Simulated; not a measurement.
# Worked example: the barrier

An elementary step of CH₁₀OSi₂, singlet (CH₆Si ([CH3][SiH3]) + SiH₄O ([OH][SiH3]) → Si₂H₆O ([SiH3][O][SiH3]) + CH₄; bonds formed: Si1–O7, C2–H6; bonds broken: Si1–C2, H6–O7). “Start” is the structure reached by relaxing down from the saddle towards the reactants; PBE0-D4/def2-TZVP structures. The saddle:

```
atom    x (Å)    y (Å)    z (Å)
 Si1  -1.0734   0.3309   0.6938
  C2  -0.4178  -1.7184   0.5852
  H3  -1.5725   1.0833  -0.4918
  H4  -2.3556  -0.3138   1.1452
  H5  -0.7043   1.1174   1.8956
  H6   0.3558  -0.6963   0.1918
  O7   0.7348   0.4739   0.0260
 Si8   1.4274   1.3193  -1.2070
  H9  -1.2160  -2.1037  -0.0468
 H10  -0.6146  -1.9488   1.6312
 H11   0.5004  -2.2643   0.3151
 H12   2.7546   0.7194  -1.5007
 H13   0.5847   1.2614  -2.4324
 H14   1.5965   2.7397  -0.8051
```

Program: an electronic-structure code. Basis: def2-TZVPP and def2-QZVPP. Cores are frozen in the correlated methods.

Energies in eV:

| quantity | saddle | start |
| --- | --- | --- |
| Hartree–Fock, triple zeta (X = 3) | -18950.76937 | -18953.58520 |
| Hartree–Fock, quadruple zeta (X = 4) | -18951.44552 | -18954.24973 |
| MP2 correlation, X = 3 | -19.83971 | -19.01177 |
| MP2 correlation, X = 4 | -21.22449 | -20.39136 |
| CCSD(T) correlation, X = 3 | -22.10844 | -21.38762 |

Problem. Work out the barrier at the basis limit: extrapolate Hartree–Fock as E(X) = E∞ + A exp(−7.88 √X) and the MP2 correlation as E(X) = E∞ + B X^−2.97 (the exponents that Neese and Valeev fitted for def2-TZVPP and QZVPP), then add CCSD(T) − MP2 in triple zeta.

Solution. Each step is linear, so take the differences first (saddle − start): Hartree–Fock 2.81583 (X = 3) and 2.80421 (X = 4); MP2 correlation -0.82794 and -0.83313; CCSD(T) correlation -0.72082.
Two points give E∞ = E(4) + w [E(4) − E(3)], with w = 1/(exp(7.88 (2 − √3)) − 1) = 0.1377 for Hartree–Fock and w = 1/((4/3)^2.97 − 1) = 0.7407 for the correlation.
Hartree–Fock: 2.80421 + 0.1377 × (-0.01162) = 2.8026 eV.
MP2 correlation: -0.83313 + 0.7407 × (-0.00519) = -0.8370 eV.
CCSD(T) − MP2: -0.72082 − (-0.82794) = 0.1071 eV.
Sum: 2.8026 + (-0.8370) + 0.1071 = 2.0727 eV, or 47.80 kcal/mol. Plain CCSD(T) in triple zeta gives 2.0950 eV, so the larger basis shifts the result by -0.0223 eV.

T1 diagnostic: at most 0.012.

Labels in which every atom is bracketed show which atoms are joined, not bond orders.

For scale, one of the runs: CCSD(T)/def2-TZVPP, 286 basis functions, launched by `dft run in.yaml --threads 8 --pin off --events-out ev --progress --plain --max-ram 19148MiB`. The run took 120 s on 8 CPU threads of an Arm Neoverse V1 (shared host), with 8.3 GiB of host memory at its peak.
